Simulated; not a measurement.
Born–Oppenheimer molecular dynamics of F₂GeH₂ (5 atoms, charge 0, multiplicity 1). It starts at the highest image of a converged band. Of that band: Neighbouring images differ by up to 1.7 eV, so the band resolves the path poorly. A vibrational analysis at the climbing image gives one clearly imaginary mode, 1302i cm⁻¹: a first-order saddle point.

All numbers below come from RKS B3LYP-D4/def2-SVP.

```yaml
ensemble: NVE (velocity Verlet)
time_step: 0.5 fs
steps_asked: 200
starting_velocities_drawn_for: 100 K
seed: 11307
```

First frame:

```xyz
5
Properties=species:S:1:pos:R:3
Ge 0.239 -0.090 -0.339
F 0.941 0.016 1.539
H 1.661 0.071 0.453
F -0.759 1.338 -0.465
H -0.827 -1.228 -0.300
```

**Question.** What does the run give?

**Answer.** The run went to its last step.

```yaml
steps_done: 200
time_covered: 100 fs
mean_temperature_over_the_second_half: 1891 K
spread_of_the_potential_energy_over_the_second_half: 18.4 meV per atom
mean_potential_energy_of_the_second_half_above_the_start: -139.1 meV per atom
```

The conserved energy stayed within 0.82 meV per atom of its start (net change 0.2 meV per atom), so the integration is sound. The system heated up, since it started high on the potential surface and ran downhill. A run of 0.1 ps of so small a system gives no equilibrium averages. The orbitals stay closed-shell, which can raise the energy where a bond breaks towards radicals; this wasn't checked here.

**Question.** What happens to the structure?

**Answer.** The step under study would form F2–H3 and break Ge1–F2, Ge1–H3. These pairs go: F2–H3 1.30 → 0.86 Å, Ge1–F2 2.01 → 3.80 Å, Ge1–H3 1.64 → 3.18 Å. In the last frame they stand as after the step (other bonds may differ from the relaxed reactants and products). It ends as FGeH + FH. Pairs count as bonded within 1.25 times the sum of covalent radii (0.12 Å more for H–H). Another seed would give other details.

**Question.** How do temperature and energy run in time?

**Answer.** 
```csv
time (fs),T (K),potential energy less start (eV),conserved less start (meV/atom)
0.0,100,0.000,0.00
3.0,58,0.017,0.02
6.0,50,0.020,0.02
9.0,67,0.013,0.00
12.0,25,0.029,0.03
15.0,60,0.016,0.03
18.0,232,-0.051,0.04
21.0,559,-0.179,-0.10
24.0,822,-0.279,0.19
27.0,1376,-0.496,-0.19
30.0,1631,-0.594,-0.02
33.0,1881,-0.689,0.43
36.0,2110,-0.781,-0.21
39.0,2191,-0.812,-0.21
42.0,2047,-0.752,0.50
45.0,2034,-0.750,0.04
48.0,2250,-0.836,-0.55
51.0,2042,-0.754,-0.14
54.0,1806,-0.660,0.24
57.0,2187,-0.813,-0.79
60.0,2146,-0.797,-0.76
63.0,1719,-0.626,0.27
66.0,2007,-0.741,-0.36
69.0,2155,-0.800,-0.66
72.0,1848,-0.677,0.11
75.0,1930,-0.707,0.42
78.0,2094,-0.775,-0.26
81.0,2053,-0.758,-0.21
84.0,1868,-0.683,0.47
87.0,1748,-0.639,0.06
90.0,1922,-0.710,-0.59
93.0,1638,-0.597,-0.19
96.0,1305,-0.466,0.26
99.0,1638,-0.601,-0.82
```

Time of the run: 3.7 min on 2 threads of Arm Neoverse V1, with other jobs on the host, peak memory 0.13 GiB.
